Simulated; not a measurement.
Gas-phase electronic energies from the program, PBE0-D4/def2-TZVP geometries. CCSD(T)/CBS adds triple-zeta CCSD(T) − MP2 to the extrapolated MP2 energy (def2 sets, frozen cores). This one scheme is used for every species. Functionals use def2-TZVPP. HSE06 is defined as in plane-wave codes. Scalar relativity is left out up to krypton. Each species was taken in one conformer, which may not be the lowest.

Consider the hydrogenolysis of a B–C bond: `C[BH][Zn][OH]` + H₂ → `[BH2][Zn][OH]` + CH₄.

Problem. Is it downhill or uphill in electronic energy at CCSD(T)/CBS, and by how much? (Best estimate.)

Solution. Computed: Downhill: ΔE = -19.4 kJ/mol.

Problem. What do these levels give: LDA (SPW92), r2SCAN0-D4, ωB97X-V, HSE06, BHLYP, MP2/def2-SVP, CCSD/def2-SVP, HF/def2-TZVPP, CCSD/def2-TZVPP, CCSD(T)/def2-TZVPP, MP2/def2-QZVPP, CCSD/CBS(def2)? (Best estimate.)

Solution. Computed: LDA (SPW92) -3.4, r2SCAN0-D4 -17.8, ωB97X-V -21.4, HSE06 -18.8, BHLYP -31.2, MP2/def2-SVP -21.2, CCSD/def2-SVP -29.4, HF/def2-TZVPP -45.8, CCSD/def2-TZVPP -26.8, CCSD(T)/def2-TZVPP -22.2, MP2/def2-QZVPP -16.1, CCSD/CBS(def2) -24.0 kJ/mol.

Largest T1 diagnostic among the species: 0.017.

Leaving LDA and LC-ωPBE aside and taking each functional with its dispersion term where it has one, the values, not all of them listed here, spread over 17.8 kJ/mol, from BHLYP-D4 to revPBE-D4. LDA lies +10.3 kJ/mol from PBE without D4. From r2SCAN to r2SCAN0 (25 % exact exchange), in def2-TZVPP and without D4, ΔE moves by −3.9 kJ/mol. At CCSD(T), def2-SVP lies −6.4 kJ/mol from the extrapolated value and def2-TZVPP −2.8 kJ/mol.

Wall-clock times of runs on species here (2 to 9 atoms): CCSD(T)/def2-SVP single point (2 runs), 0.1 to 0.2 s each on 2 threads; PBE0-D4/def2-TZVPP single point (4 runs), 0.05 to 2.6 s each on 2 to 4 threads; LC-wPBE/def2-TZVPP single point (2 runs), 1.5 to 2.1 s each on 2 to 4 threads; PBE0-D4/def2-TZVP vibrational analysis (4 runs), 0.15 to 66 s each on 2 to 4 threads. They ran on Arm Neoverse V1 or Intel Xeon Platinum 8488C (where recorded). Some hosts were shared, and the program was a development build.
